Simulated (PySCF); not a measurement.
## Substituent chemical shifts

Parent skeleton `[CH3:1][NH:2][SiH:3]([CH2:4][SiH3:5])[SiH2:6][NH2:7]`; one hydrogen on atom 5 is replaced by X. Hydrogens on one atom are averaged.

No solvent model, no relativistic terms, one conformer, fast rotation and ring inversion assumed for equivalent nuclei. σ from GIAO-PBE0/pcSseg-1; GFN2-xTB geometry; PySCF 2.14.0 with density-fitted response routines.

Shifts are taken against calculated references (same method and geometry level): 13C, 29Si, 1H against TMS; NH3 for 15N.

Known members:
| X | C1 | N2 | Si3 | C4 | Si5 | Si6 | N7 | H(C1) | H(Si3) |
| --- | --- | --- | --- | --- | --- | --- | --- | --- | --- |
| SH | 33.1 | 16.9 | -30.0 | -4.7 | -29.7 | -62.1 | -5.8 | 2.92 | 5.19 |
| ethynyl | 35.1 | 24.9 | -24.3 | 5.2 | -71.8 | -54.0 | -5.4 | 2.68 | 5.03 |
| CH3 | 32.9 | 15.3 | -18.9 | -1.3 | -48.3 | -66.8 | -3.1 | 2.82 | 5.01 |
| CN | 32.4 | 18.7 | -27.4 | -8.4 | -68.6 | -56.1 | -8.6 | 2.76 | 4.99 |

Four more derivatives gave (δ, ppm):
```json
{"compound": "1", "C1": "33.7", "N2": "17.3", "Si3": "-26.4", "C4": "-0.2", "Si5": "-9.7", "Si6": "-57.7", "N7": "-7.5", "H(C1)": "2.68", "H(Si3)": "5.52"}
{"compound": "2", "C1": "34.7", "N2": "21.3", "Si3": "-26.7", "C4": "-0.8", "Si5": "8.5", "Si6": "-54.4", "N7": "-7.2", "H(C1)": "2.72", "H(Si3)": "5.47"}
{"compound": "3", "C1": "32.3", "N2": "15.9", "Si3": "-34.5", "C4": "-1.5", "Si5": "-33.6", "Si6": "-58.0", "N7": "-3.6", "H(C1)": "2.73", "H(Si3)": "5.31"}
{"compound": "4", "C1": "31.5", "N2": "17.3", "Si3": "-26.2", "C4": "5.6", "Si5": "-27.1", "Si6": "-57.7", "N7": "6.0", "H(C1)": "2.63", "H(Si3)": "5.12"}
```

Q: Their substituents are Cl, F, NH2, OH. Which is which?

A: 1: X = Cl (CN[Si@@H](C[SiH2]Cl)[SiH2]N); 2: X = F (CN[Si@@H](C[SiH2]F)[SiH2]N); 3: X = NH2 (CN[Si@H](C[SiH2]N)[SiH2]N); 4: X = OH (CN[Si@H](C[SiH2]O)[SiH2]N).

Experimental scales use liquid or dissolved standards, which lie at an offset from isolated NH3 (liquid NH3: subtract about 20 ppm).

Run times: 8 timed runs behind this (PBE0/pcSseg-1 NMR shielding; inputs of 21 to 24 atoms) took 56 to 94 s of wall time each (median 74 s), on one thread of Arm Neoverse V2. The hosts were shared with other jobs.
